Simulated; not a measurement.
I3+, 50 electrons, occupied as [Kr] 4d10 5s1 5p3 (not the ground configuration). Calculated with a radial shooting solver on a logarithmic mesh with Libxc functionals: scalar-relativistic Kohn-Sham, SCAN, spin-polarised, spherical densities, finite nucleus; open shells are filled with parallel spins first (spin-orbit coupling, left out, can overturn this in heavy ions); meta-GGA in the generalised Kohn-Sham scheme; Fermi nuclear charge, rms radius 4.75 fm.

X-ray form factor f0, the Fourier transform of the density (f0(0) = 50):

sin(theta)/lambda (1/angstrom),f0 (electrons)
0.05,49.361
0.1,47.603
0.15,45.110
0.2,42.306
0.25,39.502
0.3,36.851
0.4,32.137
0.5,28.140
0.6,24.832
0.8,20.171
1,17.274
1.25,14.557
1.5,12.105
2,8.216

Cost: the run behind this needed 0.21 s on one thread (processor not recorded).
